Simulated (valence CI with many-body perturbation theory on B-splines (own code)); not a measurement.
## E1 transitions of Hs XXVII

Method: configuration interaction combined with many-body perturbation theory (CI+MBPT): four valence electrons over a frozen Dirac-Fock core [Xe] 4f14 5d10, radial functions for each j: 7 s, 7 p, 7 d, 7 f, 4 g, 2 h, with the one-electron correlation potential Σ1 (screened to all orders), the two-electron term Σ2, the three-electron term Σ3, Breit, model QED; selected single and double excitations, second order for the rest, scaled by the run's own slope (own B-spline code, finite nucleus).

No measured spectrum was set against this ion. As an estimate, large intervals hold to a few tenths of a per cent, small ones and those within an open d or f shell to about a per cent. The start configuration was taken from a lighter ion of the sequence.

Lines 51 to 100 of 553 in falling wavelength, among levels below 277980 cm⁻¹, chosen from the strongest by gf and those to the six lowest levels. Wavelengths and rates use the calculated energies. Electric multipoles are in the length gauge, E1 and E2 with the static RPA response of the core. Weak lines are less certain than strong ones. Lines between different terms over intervals too small for the method are left out, as are lines whose strength nearly cancels. Where a level lies close to another of its J and parity, the split of strength between their lines is uncertain. The highest levels of a list are the least certain.

Levels are named by their leading jj configuration (3d3/2^4 stands for four electrons in 3d with j = 3/2), which in mixed levels can hold well under half, so a name can repeat and another be missing. Letters in brackets count levels of one name in rising energy.

```tsv
λ vac (nm)	Upper	Lower	A (s⁻¹)	S (a.u.)
275.9	(5f5/2^2 5f7/2^2) J=5 [c]	(5f5/2 5f7/2^2 6s) J=5 [c]	4.68e+03	5.34e-04
270.4	(5f7/2^3 6s) J=4 [a]	(5f5/2^2 5f7/2^2) J=5 [b]	5.95e+03	5.23e-04
268.2	(5f5/2 5f7/2^3) J=4 [d]	(5f5/2 5f7/2^2 6s) J=3 [e]	1.83e+04	1.57e-03
267.6	(5f5/2^2 5f7/2^2) J=4 [d]	(5f5/2 5f7/2^2 6s) J=4 [c]	5.81e+03	4.95e-04
267.0	(5f5/2 5f7/2^3) J=4 [d]	(5f7/2^3 6s) J=5 [a]	6.11e+03	5.16e-04
264.8	(5f5/2^3 5f7/2) J=4 [c]	(5f5/2^2 5f7/2 6s) J=5 [c]	4.07e+03	3.36e-04
264.7	(5f5/2 5f7/2^3) J=8 [a]	(5f5/2 5f7/2^2 6s) J=9	9.28e+03	1.44e-03
263.9	(5f5/2 5f7/2^3) J=4 [c]	(5f5/2 5f7/2^2 6s) J=4 [g]	1.62e+04	1.32e-03
261.5	(5f5/2 5f7/2 6s^2) J=3	(5f5/2^3 6s) J=2 [a]	1.75e+03	1.08e-04
256.2	(5f7/2^3 6s) J=4 [b]	(5f5/2 5f7/2^3) J=4 [a]	9.05e+03	6.76e-04
253.6	(5f5/2^2 5f7/2^2) J=4 [e]	(5f5/2 5f7/2^2 6s) J=3 [b]	5.81e+03	4.21e-04
253.1	(5f5/2^3 5f7/2) J=4 [b]	(5f5/2^2 5f7/2 6s) J=4 [b]	7.86e+03	5.66e-04
248.0	(5f5/2^2 5f7/2 6s) J=2 [a]	(5f5/2^2 6s^2) J=2	1.50e+03	5.66e-05
243.2	(5f5/2^2 5f7/2^2) J=6 [e]	(5f5/2 5f7/2^2 6s) J=6 [d]	7.98e+03	7.36e-04
242.9	(5f5/2 5f7/2^3) J=5 [c]	(5f7/2^3 6s) J=5 [a]	1.54e+04	1.20e-03
242.5	(5f5/2^2 5f7/2 6s) J=3 [a]	(5f5/2^2 6s^2) J=2	1.80e+03	8.87e-05
241.9	(5f5/2 5f7/2^3) J=1 [a]	(5f5/2 5f7/2^2 6s) J=1 [c]	1.75e+04	3.66e-04
241.6	(5f5/2 5f7/2^2 6s) J=5 [d]	(5f5/2^3 5f7/2) J=5 [b]	5.40e+03	4.14e-04
241.3	(5f5/2^2 5f7/2^2) J=4 [d]	(5f5/2 5f7/2^2 6s) J=3 [a]	5.02e+03	3.13e-04
239.5	(5f5/2 5f7/2^2 6s) J=5 [e]	(5f7/2^2 6s^2) J=4	3.03e+04	2.26e-03
239.2	(5f5/2 5f7/2^3) J=3 [e]	(5f5/2 5f7/2^2 6s) J=3 [f]	1.40e+04	6.63e-04
234.7	(5f5/2^2 5f7/2^2) J=5 [d]	(5f5/2 5f7/2^2 6s) J=5 [b]	8.06e+03	5.66e-04
233.6	(5f7/2^3 6s) J=5 [b]	(5f5/2^2 5f7/2^2) J=6 [b]	1.14e+04	7.87e-04
231.9	(5f5/2 5f7/2^3) J=2 [c]	(5f5/2 5f7/2^2 6s) J=3 [e]	9.60e+03	2.96e-04
231.8	(5f5/2^2 5f7/2^2) J=6 [e]	(5f5/2 5f7/2^2 6s) J=5 [d]	2.54e+04	2.03e-03
231.1	(5f5/2 5f7/2^3) J=4 [c]	(5f5/2 5f7/2^2 6s) J=4 [f]	9.64e+03	5.28e-04
228.9	(5f5/2^2 5f7/2^2) J=4 [c]	(5f5/2 5f7/2^2 6s) J=4 [a]	8.31e+03	4.43e-04
226.9	(5f5/2^2 5f7/2^2) J=3 [f]	(5f5/2 5f7/2^2 6s) J=2 [c]	6.98e+03	2.82e-04
224.1	(5f5/2^2 5f7/2^2) J=3 [b]	(5f5/2^2 5f7/2 6s) J=3 [d]	2.30e+04	8.93e-04
223.4	(5f5/2^2 5f7/2^2) J=2 [f]	(5f5/2 5f7/2^2 6s) J=1 [c]	2.31e+04	6.37e-04
223.1	(5f5/2^3 5f7/2) J=5 [c]	(5f5/2^2 5f7/2 6s) J=6 [c]	9.29e+03	5.60e-04
222.9	(5f5/2 5f7/2^2 6s) J=5 [b]	(5f5/2 5f7/2 6s^2) J=6	8.98e+03	5.40e-04
222.7	(5f5/2^3 5f7/2) J=6 [b]	(5f5/2^2 5f7/2 6s) J=5 [c]	4.22e+03	2.99e-04
221.6	(5f5/2^2 5f7/2^2) J=2 [f]	(5f5/2 5f7/2^2 6s) J=3 [c]	1.14e+04	3.07e-04
221.2	(5f5/2 5f7/2^2 6s) J=4 [c]	(5f5/2^3 5f7/2) J=4 [a]	1.12e+04	5.37e-04
221.0	(5f5/2^3 5f7/2) J=5 [b]	(5f5/2^2 5f7/2 6s) J=4 [a]	7.22e+03	4.23e-04
220.7	(5f5/2^2 5f7/2^2) J=8 [a]	(5f5/2^2 5f7/2 6s) J=7 [b]	4.26e+03	3.84e-04
218.6	(5f5/2 5f7/2^3) J=4 [c]	(5f5/2 5f7/2^2 6s) J=3 [d]	8.63e+03	4.01e-04
217.9	(5f5/2^2 5f7/2^2) J=6 [f]	(5f7/2^3 6s) J=6	7.57e+03	5.03e-04
217.5	(5f7/2^3 6s) J=2 [a]	(5f7/2^2 6s^2) J=2	3.72e+04	9.44e-04
214.7	(5f5/2 5f7/2^2 6s) J=3 [d]	(5f7/2^2 6s^2) J=4	1.43e+04	4.88e-04
214.6	(5f5/2^2 5f7/2 6s) J=4 [d]	(5f5/2 5f7/2 6s^2) J=5	6.91e+03	3.03e-04
209.8	(5f5/2^2 5f7/2 6s) J=1 [c]	(5f5/2^4) J=2	2.20e+04	3.01e-04
209.4	(5f5/2 5f7/2^3) J=3 [d]	(5f5/2 5f7/2^2 6s) J=2 [e]	1.57e+04	4.99e-04
208.7	(5f5/2 5f7/2^2 6s) J=2 [c]	(5f5/2 5f7/2 6s^2) J=1	1.30e+04	2.91e-04
207.2	(5f7/2^2 6s^2) J=6	(5f5/2^2 5f7/2 6s) J=6 [b]	5.80e+03	3.31e-04
206.7	(5f7/2^3 6s) J=3 [b]	(5f5/2 5f7/2^3) J=4 [a]	1.20e+04	3.65e-04
206.7	(5f5/2^2 5f7/2 6s) J=2 [d]	(5f5/2^4) J=2	1.21e+04	2.64e-04
206.1	(5f5/2 5f7/2^3) J=5 [d]	(5f7/2^3 6s) J=5 [b]	2.22e+04	1.06e-03
205.4	(5f5/2^2 5f7/2^2) J=4 [f]	(5f5/2^2 5f7/2 6s) J=3 [e]	7.15e+03	2.75e-04
```

The calculation behind this needed 4.9 min of wall time on one thread of Intel Xeon at 2.3 GHz. The host was shared, so the time is rough.
